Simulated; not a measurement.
Reactions of `[SeH][SiH]1CS1`.

Program: an electronic-structure code. Geometries: PBE0-D4/def2-TZVP. ΔE: electronic, gas phase. CBS: MP2 limit from def2 TZ/QZ plus the TZ coupled-cluster correction, frozen cores. This one scheme is used for every species. DFT in def2-TZVPP. For Ge, Se outer-core shells are correlated without core-valence functions, which leaves a few kJ/mol of doubt a bond. Scalar relativity is left out up to krypton. Each species was taken in one conformer, which may not be the lowest. Close contacts that the SMILES don't draw, and that count in the energies: Se···Al 2.75 Å in `[AlH2][BH]C[SeH]`.

| reaction | r2SCAN-D4 (kJ/mol) |
| --- | --- |
| `[SeH][SiH]1CS1` + `C[SiH]1CO1` → `C[Si]1([SeH])CO1` + `C1[SiH2]S1` | -6 |
| `[SeH][SiH]1CS1` + `C[BH][AlH2]` → `[AlH2][BH]C[SeH]` + `C1[SiH2]S1` | 91 |
| `[SeH][SiH]1CS1` + SiH₄ → `[SiH3][SiH]1CS1` + H₂Se | 58 |
| `[SeH][SiH]1CS1` + `C[BH][GeH3]` → `C[B]([GeH3])[SeH]` + `C1[SiH2]S1` | -30 |
| `[SeH][SiH]1CS1` + `CNC` → `CNC[SeH]` + `C1[SiH2]S1` | 115 |
| `[SeH][SiH]1CS1` + `B1C[SiH2]1` → `[SeH][SiH]1BC1` + `C1[SiH2]S1` | -6 |

Problem. Give the CCSD(T)/CBS values in the same order. (An estimate is asked.)

Solution. The calculation gave: -6, 89, 62, -32, 112, -5 kJ/mol.

Largest T1 diagnostic: 0.014, for `B1C[SiH2]1`.

Wall times of runs on species here (3 to 11 atoms): PBE0-D4/def2-TZVPP single point (15 runs), 0.45 to 16 s each; CCSD(T)/def2-TZVPP single point (15 runs), 1 s to 7 min each. They ran on 2 to 4 threads of various AMD EPYC, Arm Neoverse and Intel Xeon processors (where recorded). Some hosts were shared, so the times are rough. The program was a development build.
